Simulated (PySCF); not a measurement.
Someone meant to run M06/3-21G (PySCF) on C₄H₄S, charge +1, doublet, geometry from GFN2-xTB (a state made from the parent by changing its charge; the spin is typed, not shown lowest).

Here is a job for PySCF.
```python
from pyscf import gto, scf, dft

mol = gto.Mole()
mol.atom = '''
    C     0.37039915   -1.39127135    0.16036879
    C    -1.00449536   -1.07042410    0.21337201
    C    -1.23056850    0.25389779    0.05189233
    S     0.31347517    1.15604855   -0.17660943
    C     1.18258787   -0.26149596   -0.04752700
    H     0.76403015   -2.39001543    0.26657781
    H    -1.77984531   -1.80235036    0.36544614
    H    -2.16405704    0.78729060    0.04564330
    H     2.25673051   -0.27593986   -0.12055323
'''
mol.basis = '3-21g'
mol.charge = 1
mol.spin = 1
mol.verbose = 4
mol.build()

mf = dft.UKS(mol)
mf.xc = 'm06'
mf.grids.level = 0
mf.kernel()
```

Output, abridged:

```
PySCF version 2.14.0

[INPUT] verbose = 4
[INPUT] num. atoms = 9
[INPUT] num. electrons = 43
[INPUT] charge = 1
[INPUT] spin (= nelec alpha-beta = 2S) = 1
[INPUT] symmetry False subgroup None
[INPUT] Mole.unit = angstrom
[INPUT] Symbol           X                Y                Z      unit          X                Y                Z       unit  Magmom
[INPUT]  1 C      0.370399150000  -1.391271350000   0.160368790000 AA    0.699952950272  -2.629121816454   0.303053092028 Bohr   0.0
[INPUT]  2 C     -1.004495360000  -1.070424100000   0.213372010000 AA   -1.898221123796  -2.022808386134   0.403214661548 Bohr   0.0
[INPUT]  3 C     -1.230568500000   0.253897790000   0.051892330000 AA   -2.325437442517   0.479797286732   0.098062291666 Bohr   0.0
[INPUT]  4 S      0.313475170000   1.156048550000  -0.176609430000 AA    0.592382218151   2.184615146201  -0.333743453716 Bohr   0.0
[INPUT]  5 C      1.182587870000  -0.261495960000  -0.047527000000 AA    2.234767192533  -0.494155747080  -0.089813013522 Bohr   0.0
[INPUT]  6 H      0.764030150000  -2.390015430000   0.266577810000 AA    1.443807734410  -4.516474596185   0.503759051786 Bohr   0.0
[INPUT]  7 H     -1.779845310000  -1.802350360000   0.365446140000 AA   -3.363420179992  -3.405948560911   0.690593117879 Bohr   0.0
[INPUT]  8 H     -2.164057040000   0.787290600000   0.045643300000 AA   -4.089475123537   1.487763614445   0.086253336421 Bohr   0.0
[INPUT]  9 H      2.256730510000  -0.275939860000  -0.120553230000 AA    4.264602600850  -0.521450762251  -0.227812588132 Bohr   0.0

nuclear repulsion = 201.624634215156
number of shells = 35
number of NR pGTOs = 99
number of NR cGTOs = 57
basis = 3-21g
ecp = {}

******** <class 'pyscf.dft.uks.UKS'> ********
method = UKS
initial guess = minao
damping factor = 0
level_shift factor = 0
DIIS = <class 'pyscf.scf.diis.CDIIS'>
diis_start_cycle = 1
diis_space = 8
diis_damp = 0
SCF conv_tol = 1e-09
SCF conv_tol_grad = None
SCF max_cycles = 50
direct_scf = True
direct_scf_tol = 1e-13
number electrons alpha = 22  beta = 21
XC library pyscf.dft.libxc version 7.1.2
    S. Lehtola, C. Steigemann, M. J. T. Oliveira, and M. A. L. Marques,  SoftwareX 7, 1–5 (2018)
XC functionals = m06
    Y. Zhao and D. G. Truhlar,  Theor. Chem. Acc. 120, 215 (2008)
    Y. Zhao and D. G. Truhlar,  Theor. Chem. Acc. 120, 215 (2008)
radial grids:
    Treutler-Ahlrichs [JCP 102, 346 (1995); DOI:10.1063/1.469408] (M4) radial grids

becke partition: Becke, JCP 88, 2547 (1988); DOI:10.1063/1.454033
pruning grids: <function nwchem_prune>
grids dens level: 0
symmetrized grids: False
atomic radii adjust function: <function treutler_atomic_radii_adjust>
small_rho_cutoff = 0
Set gradient conv threshold to 3.16228e-05
tot grids = 8448
init E= -550.708188980659

cycle= 1 E= -549.794568430702  delta_E= 0.914  |g|= 0.179  |ddm|= 2.39
cycle= 2 E= -549.794256035876  delta_E= 0.000312  |g|= 0.218  |ddm|= 0.693
cycle= 3 E= -549.818154200027  delta_E= -0.0239  |g|= 0.0334  |ddm|= 0.257
cycle= 4 E= -549.818650010135  delta_E= -0.000496  |g|= 0.0218  |ddm|= 0.0685
cycle= 5 E= -549.818915421679  delta_E= -0.000265  |g|= 0.0105  |ddm|= 0.0375
cycle= 6 E= -549.819008990566  delta_E= -9.36e-05  |g|= 0.00402  |ddm|= 0.0175
cycle= 7 E= -549.819044458123  delta_E= -3.55e-05  |g|= 0.00205  |ddm|= 0.0129
cycle= 8 E= -549.81905915571  delta_E= -1.47e-05  |g|= 0.00175  |ddm|= 0.00801
cycle= 9 E= -549.81906927033  delta_E= -1.01e-05  |g|= 0.0011  |ddm|= 0.00676
cycle= 10 E= -549.819079981819  delta_E= -1.07e-05  |g|= 0.000927  |ddm|= 0.011
cycle= 11 E= -549.819084204029  delta_E= -4.22e-06  |g|= 0.000298  |ddm|= 0.0089
cycle= 12 E= -549.819084661031  delta_E= -4.57e-07  |g|= 7.14e-05  |ddm|= 0.00371
cycle= 13 E= -549.819084667743  delta_E= -6.71e-09  |g|= 6.22e-05  |ddm|= 0.000384
cycle= 14 E= -549.819084675615  delta_E= -7.87e-09  |g|= 1.65e-05  |ddm|= 0.000376
cycle= 15 E= -549.819084676569  delta_E= -9.53e-10  |g|= 1.16e-05  |ddm|= 8.4e-05
Extra cycle  E= -549.819084676588  delta_E= -1.91e-11  |g|= 1.67e-05  |ddm|= 4.05e-05
converged SCF energy = -549.819084676588  <S^2> = 0.76651888  2S+1 = 2.0164512
```

### Question
Diagnose this run.

### Answer
grids.level = 0 is too coarse. The run ends without an error, but with the wrong result: -549.81908 Eh against -549.75538 Eh for the correct input (-39.98 kcal/mol). Signs: electrons on the grid 43.010 in place of 43.000. Mend: leave the default.
```diff
 mf.xc = 'm06'
-mf.grids.level = 0
 mf.kernel()
```
